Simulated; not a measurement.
Bi4+, configuration [Xe] 4f14 5d10 6s1.

Method: scalar-relativistic Kohn-Sham, PBE, spin-polarised, spherical densities, finite nucleus; open shells are filled with parallel spins first (spin-orbit coupling, left out, can overturn this in heavy ions); Fermi nuclear charge, rms radius 5.5211 fm; computed with a radial shooting solver on a logarithmic mesh with Libxc functionals.

Energy parts (Ry):
part                        energy
total                  -43041.8045
kinetic                 48783.2443
electron-nucleus      -107318.5609
Hartree                 16280.1298
exchange-correlation     -786.6177

Orbitals (lengths in bohr, moments of r in powers of bohr; <r^-3> diverges for s and p1/2; r(90%) holds 90 % of the orbital's charge):
| orbital | occ. | eigenvalue (Ry) | r(90%) | <r^-3> |
|---|---|---|---|---|
| 1s up | 1 | -6663.307 | 0.0290 | - |
| 1s down | 1 | -6663.304 | 0.0290 | - |
| 2s up | 1 | -1199.819 | 0.103 | - |
| 2s down | 1 | -1199.817 | 0.103 | - |
| 2p up | 3 | -1027.235 | 0.0988 | 31030 |
| 2p down | 3 | -1027.234 | 0.0988 | 31030 |
| 3s up | 1 | -291.9347 | 0.252 | - |
| 3s down | 1 | -291.9331 | 0.252 | - |
| 3p up | 3 | -242.5975 | 0.260 | 7232 |
| 3p down | 3 | -242.5959 | 0.260 | 7232 |
| 3d up | 5 | -192.9271 | 0.244 | 871.3 |
| 3d down | 5 | -192.9257 | 0.244 | 871.3 |
| 4s up | 1 | -69.34033 | 0.540 | - |
| 4s down | 1 | -69.33783 | 0.540 | - |
| 4p up | 3 | -53.16603 | 0.583 | 1791 |
| 4p down | 3 | -53.16317 | 0.583 | 1791 |
| 4d up | 5 | -34.64275 | 0.628 | 191.5 |
| 4d down | 5 | -34.63942 | 0.628 | 191.5 |
| 5s up | 1 | -14.60378 | 1.18 | - |
| 5s down | 1 | -14.59729 | 1.18 | - |
| 4f up | 7 | -14.24761 | 0.697 | 39.37 |
| 4f down | 7 | -14.24394 | 0.697 | 39.38 |
| 5p up | 3 | -10.05908 | 1.36 | 343.3 |
| 5p down | 3 | -10.04877 | 1.36 | 344.1 |
| 5d up | 5 | -4.97221 | 1.80 | 24.98 |
| 5d down | 5 | -4.94236 | 1.79 | 25.29 |
| 6s up | 1 | -3.77838 | 2.77 | - |
| 6s down | 0 | -3.70001 | 2.77 | - |
| 6p up | 0 | -2.78726 | 3.34 | 51.40 |
| 6p down | 0 | -2.71035 | 3.34 | 50.96 |
| 6d up | 0 | -1.71896 | 4.56 | 3.597 |
| 5f up | 0 | -1.45515 | 4.23 | 0.7278 |

The highest occupied level is 6s up at -51.408 eV. Summed over all electrons, <r^2> = 35.81 bohr^2, which gives a Langevin (diamagnetic) susceptibility term of -28.4 x 10^-6 cm^3/mol. The electron density at the nucleus is 3.213e+06 e/bohr^3 (large components only). Spin moment in Bohr magnetons: 1.

Time and hardware: the calculation behind this needed 0.4 s on one thread (processor not recorded).
